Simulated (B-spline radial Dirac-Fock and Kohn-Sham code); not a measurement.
## Cf⁷⁺: photoemission with 942 eV photons

System: Cf⁷⁺, 1s2 2s2 2p6 3s2 3p6 3d10 4s2 4p6 4d10 4f14 5s2 5p6 5d10 5f5 6s2 6p6.

Input file task.json (cfg lists n, l and occupation; rrms is the nuclear radius in fm):

```json
{"items": [{
  "Z": 98,
  "q": 7,
  "cfg": [[1, 0, 2], [2, 0, 2], [2, 1, 6], [3, 0, 2], [3, 1, 6], [3, 2, 10], [4, 0, 2], [4, 1, 6], [4, 2, 10], [4, 3, 14], [5, 0, 2], [5, 1, 6], [5, 2, 10], [5, 3, 5], [6, 0, 2], [6, 1, 6]],
  "A": 251,
  "rrms": 5.8435,
  "do": ["binding", "quiet", "photo"],
  "hv": [40.81, 104.0, 113.0, 118.0, 119.0, 418.0, 853.0, 942.0, 1080.0, 1253.6, 2984.4, 12000, 17479.3, 22162.9, 30000, 80000]
}]}
```

Command: `python xray_run.py task.json out`

Calculated with an atomic code on a B-spline grid, using a relativistic central-field model (Hartree-Slater potential of the initial state, Latter tail, multipole expansion of the photon field, Dirac-Fock thresholds). The asymmetry parameter β is from the dipole term alone. Kinetic energies are from the vacuum level. Open shells are spread statistically over j, without multiplet splitting.

The last column is dσ/dΩ = σ/(4π) · [1 + β P₂(cos θ)] at θ = 90° from the polarisation vector of linearly polarised light.

```tsv
subshell	electrons	binding (eV)	kinetic (eV)	σ (kb)	β	dσ/dΩ (kb/sr)
N6 (4f5/2)	6	660.0	282.0	1130	0.42	71.1
N7 (4f7/2)	8	644.1	297.9	1480	0.46	90.8
O1 (5s)	2	541.4	400.6	20.5	1.13	0.709
O2 (5p1/2)	2	461.3	480.7	14.3	0.39	0.916
O3 (5p3/2)	4	376.6	565.4	74.1	0.73	3.74
O4 (5d3/2)	4	255.4	686.6	72.5	0.45	4.48
O5 (5d5/2)	6	242.4	699.6	115	0.89	5.07
O6 (5f5/2)	2.14	112.6	829.4	44.3	0.85	2.02
O7 (5f7/2)	2.86	110.6	831.4	57.5	0.89	2.53
P1 (6s)	2	162.4	779.6	6.07	1.32	0.164
P2 (6p1/2)	2	133.0	809.0	4.03	0.79	0.194
P3 (6p3/2)	4	114.2	827.8	17.5	0.95	0.731
```

Branching ratios of the spin-orbit partners (statistical value in brackets): 4f 1.31 (1.33), 5p 5.17 (2.00), 5d 1.59 (1.50), 5f 1.30 (1.33), 6p 4.34 (2.00).
